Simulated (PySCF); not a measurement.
# Finite-field polarisability of Te⁻ (tellurium, charge -1)

[Kr] 4d10 5s2 5p5, 2P determinant. Calculation: PySCF 2.14, in aug-cc-pwCVDZ-PP with ECP28MDF (6s5p4d1f, 48 functions); scalar relativity through the core potential. Frozen: 4s2 4p6 4d10. Energy changes in a uniform field (μhartree):

```tsv
axis	F (au)	HF	MP2	CCSD	CCSD(T)
x	0.002	-104.747	-107.153	-108.463	-109.204
x	0.004	-419.134	-428.786	-434.046	-437.013
y	0.0017	-104.242	-109.763	-111.955	-113.739
y	0.0034	-417.182	-439.265	-448.064	-455.202
```

By symmetry the remaining axis equals y.

Derive α along x at CCSD(T) from the two fields.

With ΔE = −αF²/2 − γF⁴/24, α = −(16 ΔE(F) − ΔE(2F))/(6F²) = 54.59 bohr³.

And the mean polarisability at each level?

The components xx, yy, zz at CCSD(T) are 54.59, 78.70, 78.70, the third axis being equal by symmetry to one of the two computed. Means: HF 65.54, MP2 68.49, CCSD 69.72, CCSD(T) 70.66 bohr³.

The polarisability of an anion needs two sets of diffuse s and p functions; this basis lacks them, so these values show the method and not the converged property.

A double-zeta set is small for polarisabilities.
